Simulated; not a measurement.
The numbers below are computed, except where a source is named.
The radium ion Ra63+, 25 electrons, occupied as [Ar] 3d7. Code: a radial shooting solver on a logarithmic mesh with Libxc functionals. Model: scalar-relativistic Kohn-Sham, PBEsol, spin-polarised, spherical densities, finite nucleus; open shells are filled with parallel spins first (spin-orbit coupling, left out, can overturn this in heavy ions); Fermi nuclear charge, rms radius 5.7211 fm.

Normalised radial functions P(r) = r R(r), r in bohr:

| r | 3p up | 3d up |
|---|---|---|
| 0.001499 | 0.0355 | 0.0003 |
| 0.00186 | 0.0502 | 0.0005 |
| 0.002309 | 0.0709 | 0.0008 |
| 0.002865 | 0.0999 | 0.0015 |
| 0.003556 | 0.1404 | 0.0026 |
| 0.004413 | 0.1963 | 0.0046 |
| 0.005477 | 0.2726 | 0.0082 |
| 0.006798 | 0.3749 | 0.0144 |
| 0.008437 | 0.5093 | 0.0253 |
| 0.01047 | 0.6804 | 0.0439 |
| 0.013 | 0.8890 | 0.0755 |
| 0.01613 | 1.1281 | 0.1281 |
| 0.02002 | 1.3765 | 0.2133 |
| 0.02484 | 1.5929 | 0.3471 |
| 0.03083 | 1.7106 | 0.5487 |
| 0.03827 | 1.6409 | 0.8367 |
| 0.0475 | 1.2914 | 1.2203 |
| 0.05848 | 0.6375 | 1.6669 |
| 0.07258 | -0.3373 | 2.1585 |
| 0.09007 | -1.4420 | 2.5774 |
| 0.1118 | -2.3742 | 2.7875 |
| 0.1387 | -2.8114 | 2.6713 |
| 0.1722 | -2.5987 | 2.2080 |
| 0.2137 | -1.8830 | 1.5215 |
| 0.2652 | -1.0419 | 0.8373 |
| 0.3292 | -0.4206 | 0.3487 |
| 0.4086 | -0.1160 | 0.1026 |
| 0.5071 | -0.0201 | 0.0196 |

3p up: eigenvalue -7777.7 eV, 1 radial node at r = 0.0677 bohr, <r> = 0.154 bohr, 90 % of the charge inside 0.230 bohr. 3d up: eigenvalue -7058.0 eV, 0 radial nodes, <r> = 0.139 bohr, 90 % of the charge inside 0.212 bohr.

Timing: the run behind this needed 0.15 s (wall time) on one thread (processor not recorded).
